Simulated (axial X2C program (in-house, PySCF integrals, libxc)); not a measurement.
Curves of NoSH⁺ from open-shell CI on f13 s1

Calculated with an axial X2C code built on PySCF integrals: two-component X2C with atomic mean-field Coulomb and Gaunt terms, basis No dyall-v3z, S dyall-v3z, H dyall-v3z (cores contracted in-house). Orbitals come from Hartree–Fock averaged over the configuration No f13 s1; CI then distributes these electrons over the f, s shells of No.

Scan along the No–S bond with SH moving as one mass, its bond held at 1.340 Å; masses No 259.101 u, S 31.972 u, H 1.008 u. Energies in cm⁻¹ from the lowest point; levels are followed by energy order within each Ω. Lowest level at 2.395 Å: 100% f13 s1.

```
R (Å)  (1)Ω=0  (1)Ω=1  (1)Ω=2  (2)Ω=0  (2)Ω=1
2.227    2262    2302    2459    2929    3114
2.311     489     544     738    1188    1337
2.395       0      62     275     705     838
2.491     589     654     876    1289    1411
2.587    2043    2108    2328    2730    2845
2.694    4339    4401    4612    5011    5118
2.826    7756    7814    8008    8411    8508
```

Q: Fit the curves (1)Ω=0, (1)Ω=1, (1)Ω=2, (2)Ω=0, (2)Ω=1 near their minima.

A: From the open-shell CI curves, Te from the lowest:

```json
{"level": "(1)Ω=0", "Te (cm⁻¹)": "0", "Re (Å)": "2.392", "ωe (cm⁻¹)": "395.1"}
{"level": "(1)Ω=1", "Te (cm⁻¹)": "62", "Re (Å)": "2.392", "ωe (cm⁻¹)": "394.5"}
{"level": "(1)Ω=2", "Te (cm⁻¹)": "275", "Re (Å)": "2.390", "ωe (cm⁻¹)": "392.9"}
{"level": "(2)Ω=0", "Te (cm⁻¹)": "705", "Re (Å)": "2.392", "ωe (cm⁻¹)": "392.7"}
{"level": "(2)Ω=1", "Te (cm⁻¹)": "838", "Re (Å)": "2.393", "ωe (cm⁻¹)": "393.4"}
```

Without dynamic correlation distances can be off by several hundredths of an Å (long for ionic bonds, short for multiple bonds) and the wavenumbers are rough.

The 5 lowest curves are shown; the next is (1)Ω=3, from 966 cm⁻¹.

Dynamic correlation is missing, so gaps between terms are too wide and other configurations may lie lower; the lowest level listed is that of this model, not necessarily the ground state. At most 4 roots were kept for each Ω > 0 (twice that for Ω = 0) within 2.2 eV of the lowest, so higher up levels can be missing between those listed; levels with Ω > 0 are doubly degenerate and listed once, Ω = 0 levels singly. The molecule was held linear; bending was not examined. Hydrosulfides and their kin are strongly bent in nature, so this linear model does not describe the real molecule.

Timing: 9 timed runs behind this (inputs of 3 atoms) took 4.2 to 87 s of wall time each (median 5.7 s), on one thread of Arm Neoverse N1. The hosts were shared with other jobs.
